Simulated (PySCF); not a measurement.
**Substituent effects on chemical shifts**

Parent skeleton `[CH3:1][CH:2]([F:3])[SiH2:4][CH:5]=[O:6]`; one hydrogen on atom 4 is replaced by X. Hydrogens on one atom are averaged.

[PySCF 2.14.0 with density-fitted response routines: GIAO PBE0/pcSseg-1 shieldings; structure optimised with GFN2-xTB; a single conformation; equivalent nuclei averaged; in vacuum; non-relativistic Hamiltonian]

Referencing at the same level of theory: 13C (σref 186.93), 29Si (σref 349.16), 1H (σref 31.72) vs TMS; 19F (σref 170.95) against CFCl3; 17O (σref 336.08) vs H2O.

(1) Give δ (ppm) for X = COCH3, C2H5, ethynyl, OCH3, F, OSiH3, OC2H5, COOH, isopropenyl.

(2) Which position responds most, and to which substituents?

## Answers

(1) 
```csv
X,SMILES,C1,C2,F3,Si4,C5,O6,H(C1),H(C2),H(Si4)
COCH3,CC(=O)[Si@@H](C=O)[C@@H](C)F,20.9,87.1,-247.2,-70.6,247.8,952.2,1.64,5.31,4.83
C2H5,CC[Si@@H](C=O)[C@H](C)F,21.3,88.7,-242.8,-36.5,250.5,953.5,1.46,5.14,4.54
ethynyl,C#C[Si@@H](C=O)[C@@H](C)F,20.6,87.4,-247.5,-64.2,242.7,924.5,1.69,5.12,4.84
OCH3,CO[Si@@H](C=O)[C@@H](C)F,19.6,92.8,-248.0,-48.4,253.7,971.4,1.49,4.81,4.80
F,C[C@@H](F)[Si@@H](F)C=O,18.9,89.4,-249.4,-21.2,249.3,979.2,1.56,4.84,5.13
OSiH3,C[C@@H](F)[Si@@H](C=O)O[SiH3],19.9,87.7,-258.6,-44.2,253.6,931.7,1.52,5.11,5.03
OC2H5,CCO[Si@@H](C=O)[C@@H](C)F,20.9,88.1,-254.8,-47.6,254.6,944.9,1.63,5.06,4.80
COOH,C[C@@H](F)[Si@H](C=O)C(=O)O,22.0,90.1,-245.6,-51.0,239.8,947.6,1.71,5.44,4.59
isopropenyl,C=C(C)[Si@@H](C=O)[C@@H](C)F,22.4,86.9,-252.9,-51.8,248.5,936.2,1.71,5.47,4.26
```

(2) O6: from 924.5 ppm with ethynyl to 979.2 ppm with F.

Unscaled 19F shifts against computed CFCl3 carry errors that often reach 10 to 50 ppm. Unscaled 17O shifts of doubly bonded oxygen tend to come out too high, by tens of ppm or more. Experimental scales use liquid or dissolved standards, which lie at an offset from isolated H2O (liquid H2O: subtract about 36 ppm).

Run times: 9 timed runs behind this (PBE0/pcSseg-1 NMR shielding; inputs of 13 to 20 atoms) needed 28 to 80 s of wall time each (median 53 s), on one thread of Arm Neoverse N1 or Arm Neoverse V1. The hosts were shared with other jobs.
